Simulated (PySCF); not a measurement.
Match the calculated data to a structure.

All candidates are C8H11BO.

| technique | computed result |
| --- | --- |
| Rotational structure | rotational constants A, B, C: 3.805, 0.745, 0.637 GHz [PBE0-D3(BJ)/def2-SVP] |
| Dipole | 1.31 D [CAM-B3LYP/def2-SVPD] |
| Valence photoelectron | vertical ionisation energy: 8.82 eV [ΔSCF CAM-B3LYP/def2-SVPD] |
| Polarisability | 108.9 au [CAM-B3LYP/def2-SVPD] |
| UV, first state | lowest singlet excitation: 5.15 eV (241 nm, f = 0.420) [TDDFT CAM-B3LYP/def2-SVPD] |
| 13C NMR | chemical shifts (computed TMS as zero) by class: 170.0 (1 C), 158.1 (1 C), 138.7 (1 C), 119.1 (1 C), 30.1 (2 C), 26.8 (2 C) ppm [GIAO CAM-B3LYP/pcSseg-1] |

Gas-phase values; electronic properties from PySCF, density fitting. Levels stand in brackets. Geometry: PBE0-D3(BJ)/def2-SVP, one conformer, isolated molecule. NMR values are class means; diastereotopic atoms form classes of their own.

**Question.** Which candidate is it?
A. `COC1=CC=CC=CB1C`
B. `c1coc(B2CCCC2)c1`
C. `CCCC#CC#CBOC`

**Answer.** B. It is `c1coc(B2CCCC2)c1`. Numbering: `[cH:1]1[cH:2][o:3][c:4]([B:5]2[CH2:6][CH2:7][CH2:8][CH2:9]2)[cH:10]1`. 8 carbons fall into 6 classes; from least to most shielded: substituted aromatic carbon [C4] (170.0 ppm), aromatic CH next to a ring oxygen [C2] (158.1 ppm), aromatic CH carbon [C10] (138.7 ppm), aromatic CH carbon [C1] (119.1 ppm), ring CH2 carbon [C7/C8] (30.1 ppm, 2 C), ring sp3 carbon bound to boron [C6/C9] (26.8 ppm, 2 C). The first electron is taken from the HOMO, whose largest Löwdin shares are 0.28 on the substituted aromatic carbon, 0.24 on the aromatic CH next to a ring oxygen, 0.14 on an aromatic CH carbon and 0.13 on an aromatic CH carbon. The optimised geometry has point group C1 and is an asymmetric top.

The others, at the same levels:
- `CCCC#CC#CBOC` fails: it has 8 carbon classes against 6; its computed 13C shifts are 102.5 (1 C), 92.1 (1 C), 85.7 (1 C), 72.3 (1 C), 62.6 (1 C), 26.2 (1 C), 23.5 (1 C), 15.7 (1 C) ppm, lowest singlet excitation is 3.82 eV (324 nm, f = 0.000) (against 5.15 eV) and static isotropic polarisability is 133.5 au (against 108.9 au).
- `COC1=CC=CC=CB1C` fails: it has 8 carbon classes against 6; its computed 13C shifts are 195.8 (1 C), 159.8 (1 C), 157.7 (1 C), 144.1 (1 C), 135.7 (1 C), 126.3 (1 C), 54.5 (1 C), 9.1 (1 C) ppm, lowest singlet excitation is 4.19 eV (296 nm, f = 0.148) (against 5.15 eV) and vertical ionisation energy is 7.97 eV (against 8.82 eV).

Each candidate is one conformer, not necessarily the lowest. Dipoles, sizes and rotational constants follow the conformer. The torsions of the flexible species, by atom-mapped SMILES:
- `[CH3:1][CH2:2][CH2:3][C:4]#[C:5][C:6]#[C:7][BH:8][O:9][CH3:10]`: C1–C2–C3–C4 -179°, C7–B8–O9–C10 180°
- `[CH3:1][O:2][C:3]1=[CH:4][CH:5]=[CH:6][CH:7]=[CH:8][B:9]1[CH3:10]`: C1–O2–C3–C4 0°

The conformers of `c1coc(B2CCCC2)c1` aren't listed.

Wall times with 21 atoms in the input: CAM-B3LYP/pcSseg-1 NMR shielding (3 runs), 56 to 69 s each; PBE0-D3(BJ)/def2-SVP geometry optimisation, 2.6 min; TDDFT CAM-B3LYP/def2-SVPD (3 runs), 4.8 to 6.9 min each. They ran on one thread of Arm Neoverse V1 or Arm Neoverse V2. The times give a sense of scale, and aren't a controlled comparison. The hosts were shared with other jobs, which can slow a run.
